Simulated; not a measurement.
Reactions of C2H7InOSi, SMILES `O=C[SiH2][CH2][InH2]`.

Gas-phase electronic energies from the program, PBE0-D4/def2-TZVP geometries. CBS: MP2 limit from def2 TZ/QZ plus the TZ coupled-cluster correction, frozen cores. This one scheme is used for every species. Functionals use def2-TZVPP. B3LYP here is the variant with VWN-RPA as its local correlation; programs differ in this. def2 core potentials past Kr. For As, In outer-core shells are correlated without core-valence functions, which leaves a few kJ/mol of doubt a bond. Scalar relativity is left out up to krypton. One conformer a species, not always the lowest. Close contacts that the SMILES don't draw, and that count in the energies: In···F 2.49 Å in `CC(F)[SiH2][CH2][InH2]`.

| reaction | ωB97M-V (kcal/mol) | B3LYP-D4 (kcal/mol) | CCSD(T)/CBS(def2) (kcal/mol) |
| --- | --- | --- | --- |
| `O=C[SiH2][CH2][InH2]` + H₂O → `[OH][InH2]` + `C[SiH2]C=O` | -11.8 | -13.0 | -10.7 |
| `O=C[SiH2][CH2][InH2]` + silanol → `O=C[SiH2]O[SiH3]` + `[CH3][InH2]` | -23.4 | -24.5 | -22.5 |
| `O=C[SiH2][CH2][InH2]` + BH₃ → `B[SiH2]C=O` + `[CH3][InH2]` | 8.1 | 6.5 | 8.6 |
| `O=C[SiH2][CH2][InH2]` + H–F → `O=C[SiH2]F` + `[CH3][InH2]` | -27.1 | -27.7 | -25.2 |
| `O=C[SiH2][CH2][InH2]` + H₂ → `[SiH3][CH2][InH2]` + `C=O` | -7.5 | -7.3 | -7.6 |
| `O=C[SiH2][CH2][InH2]` + `C1N[SiH2]O1` → `O=CN1CO[SiH2]1` + `[SiH3][CH2][InH2]` | -16.6 | -18.2 | -15.7 |
| `O=C[SiH2][CH2][InH2]` + `CCF` → `CC(F)[SiH2][CH2][InH2]` + `C=O` | -6.5 | -5.0 | -6.9 |
| `O=C[SiH2][CH2][InH2]` + H₂S → `O=C[SiH2]CS` + `[InH3]` | 11.4 | 11.0 | 14.0 |
| `O=C[SiH2][CH2][InH2]` + tert-butylamine → `CC(C)(C)[NH][InH2]` + `C[SiH2]C=O` | -6.7 | -8.2 | -8.0 |
| `O=C[SiH2][CH2][InH2]` + arsine → `[AsH2][InH2]` + `C[SiH2]C=O` | -19.9 | -20.9 | -19.3 |

Largest T1 diagnostic: 0.017, for `[OH][InH2]`.

Wall times of runs on species here (2 to 18 atoms): PBE0-D4/def2-TZVPP single point (25 runs), 0.05 to 6.5 s each on 2 to 4 threads, plus one NVIDIA H100 GPU for 3 of the runs; PBE0-D4/def2-TZVP vibrational analysis (20 runs), 0.15 s to 5.1 min each on 2 to 4 threads, plus one NVIDIA H100 GPU for one of the runs. They ran on various AMD EPYC and Arm Neoverse processors (where recorded). Some hosts and some GPUs were shared, so the times are rough. The program was a development build.
